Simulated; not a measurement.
BCl₉Si₃, SMILES `Cl[Si](Cl)(Cl)B([Si](Cl)(Cl)Cl)[Si](Cl)(Cl)Cl`. The species carries charge 0 and has multiplicity 1.

| atom | x (Å) | y (Å) | z (Å) |
| --- | --- | --- | --- |
| Cl1 | 3.1567 | 0.6286 | -0.2879 |
| Si2 | 1.8005 | -0.8594 | 0.0312 |
| Cl3 | 1.8313 | -2.2171 | -1.4884 |
| Cl4 | 2.3109 | -1.8215 | 1.7472 |
| B5 | 0.0010 | 0.0019 | 0.0006 |
| Si6 | -0.6159 | 0.9670 | -1.6331 |
| Cl7 | -2.3133 | 0.0216 | -2.2502 |
| Cl8 | -1.0082 | 2.8874 | -1.0753 |
| Cl9 | 0.6832 | 1.0179 | -3.1952 |
| Si10 | -1.1840 | -0.1062 | 1.6023 |
| Cl11 | -2.9915 | 0.8106 | 1.4509 |
| Cl12 | -1.5074 | -2.0872 | 1.9564 |
| Cl13 | -0.1634 | 0.7563 | 3.1414 |

(1) What are the harmonic wavenumbers in cm⁻¹ at PBE0-D4/def2-TZVP (finite differences of forces, unscaled)? (An estimate is asked.)

Answers

(1) The calculation gave: 5, 5, 13, 54, 59, 59, 76, 77, 91, 113, 113, 127, 174, 178, 181, 181, 188, 188, 264, 264, 325, 446, 464, 464, 562, 589, 589, 594, 608, 608, 612, 835, 835.

Wall times of runs on this molecule (13 atoms): PBE0-D4/def2-TZVP relaxation, 36 s; PBE0-D4/def2-TZVP vibrational analysis, 4.6 min. They ran on one NVIDIA H100 GPU, with 4 threads of AMD EPYC 7R13. The hosts and some GPUs were shared, and the program was a development build.
